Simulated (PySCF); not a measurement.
Compound: C4H12OSi2.
SMILES with atom numbers: `[SiH3:1][O:2][SiH:3]1[CH2:4][CH2:5][CH2:6][CH2:7]1` (hydrogens: H8, H9, H10 on Si1; H11 on Si3; H12, H13 on C4; H14, H15 on C5; H16, H17 on C6; H18, H19 on C7)

Level: wB97X-D/def2-SVPD in PySCF, non-relativistic, on one gas-phase PBE0-D3(BJ)/def2-SVP geometry that isn't relaxed in the solvent. The solvent is an IEF-PCM continuum (Bondi radii, 1.10 Å for H, scaled by 1.2), and excitations are vertical TDDFT with non-equilibrium linear response and a frozen core. The model holds no explicit solvent molecules, cavitation or dispersion.

Gas-phase singlets (H = HOMO, L = LUMO):

```tsv
state	E (eV)	λ (nm)	f	leading configurations
S1	7.205	172	0.000	H→L 73%
S2	7.515	165	0.000	H-1→L 67%, H-2→L 9%
S3	7.798	159	0.007	H→L+1 49%, H→L+2 24%
S4	8.078	153	0.010	H-3→L 30%, H→L+3 15%, H→L+1 11%
S5	8.120	153	0.020	H→L+3 20%, H-2→L 17%, H→L+2 12%
```

Task: Give the list for chloroform (ε = 4.711), n² = 2.09.

Result: 
```csv
state,E (eV),λ (nm),f,leading configurations,change by rank (eV)
S1,7.181,173,0.000,H→L 74%,-0.024
S2,7.512,165,0.001,"H-1→L 66%, H-3→L 11%",-0.003
S3,7.811,159,0.011,"H→L+2 42%, H→L+1 31%",+0.013
S4,8.066,154,0.015,"H-4→L 26%, H→L+3 16%, H-3→L 14%",-0.012
S5,8.102,153,0.040,"H→L+3 25%, H→L+2 12%, H-4→L 12%",-0.018
```

Task: How do the frontier levels move from gas to chloroform?

Result: 
```tsv
orbital	gas (eV)	solvent (eV)	change (eV)	Löwdin shares, gas	Löwdin shares, solvent
LUMO+2	2.41	2.52	+0.11	Si1 30 %, Si3 8 %, C5 7 %, H8 6 %	Si1 17 %, Si3 12 %, C5 9 %, C4 7 %
LUMO+1	2.23	2.31	+0.08	Si1 26 %, Si3 10 %, C5 6 %, H9 6 %	Si1 40 %, H9 8 %, H8 8 %, Si3 7 %
LUMO	1.84	1.88	+0.04	Si1 31 %, Si3 16 %, O2 10 %, H10 10 %	Si1 31 %, Si3 16 %, O2 11 %, H10 10 %
HOMO	-9.61	-9.52	+0.09	C7 23 %, C4 18 %, Si3 16 %, O2 15 %	C7 24 %, C4 18 %, Si3 17 %, O2 14 %
HOMO-1	-10.13	-10.07	+0.06	O2 22 %, Si3 19 %, H11 18 %, C4 10 %	O2 20 %, Si3 19 %, H11 18 %, C4 11 %
HOMO-2	-10.93	-10.83	+0.10	Si1 14 %, O2 13 %, C5 11 %, H8 10 %	C5 16 %, C6 12 %, C4 9 %, H15 9 %
HOMO-3	-11.05	-11.00	+0.05	Si1 23 %, H9 19 %, O2 16 %, H10 9 %	Si1 20 %, O2 15 %, H10 13 %, H9 13 %
```

The HOMO–LUMO gap goes from 11.46 to 11.40 eV. Rows go by rank; for HOMO-3 and HOMO-2 the atom shares or the degeneracy differ between the runs, so the row needn't follow one orbital.

The run took 85 s of wall time on an Arm Neoverse N1 with one thread, shared host with 64 logical CPUs at a one-minute load of 20, and the process peaked at 1.3 GiB of memory. This is the whole response run at wB97X-D/def2-SVPD in chloroform, SCF included.
